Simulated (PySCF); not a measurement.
NO2, charge -1, singlet, geometry from GFN2-xTB (a state made from the parent by changing its charge) (in this run its highest filled SCF level lies above zero, so its values depend strongly on the basis, on diffuse functions most of all). Base run: R2SCAN/6-31G** run with PySCF.

The PySCF input:
```python
from pyscf import gto, scf, dft

mol = gto.Mole()
mol.atom = '''
    O     1.084269   -0.211408   -0.000159
    N     0.004207    0.460245    0.011522
    O    -1.087950   -0.191307   -0.009923
'''
mol.basis = '6-31g**'
mol.charge = -1
mol.spin = 0
mol.verbose = 4
mol.build()

mf = dft.RKS(mol)
mf.xc = 'r2scan'
mf.kernel()
```

Each row names what was changed in the base input (with any setting that the change needs).

```tsv
change	ΔE vs base (mEh)	SCF cycles	outcome
base	0.000	10	converged
level_shift = 1.0 (with mf.max_cycle = 100)	0.000	23	converged
init_guess = 1e	0.000	12	converged
conv_tol_grad = 1e-3	0.000	10	converged
conv_tol = 1e-4	0.000	6	converged
conv_tol = 1e-6	0.000	7	converged
solver = newton; init_guess = 1e	0.000	-	converged
conv_tol = 1e-7	0.000	7	converged
level_shift = 0.3 (with mf.max_cycle = 100)	0.000	13	converged
DIIS = ADIIS	0.000	19	converged
damp = 0.5; diis_start_cycle = 5	0.000	13	converged
conv_tol = 1e-11	0.000	10	converged
diis = off (with mf.max_cycle = 100)	-	100	not converged
```
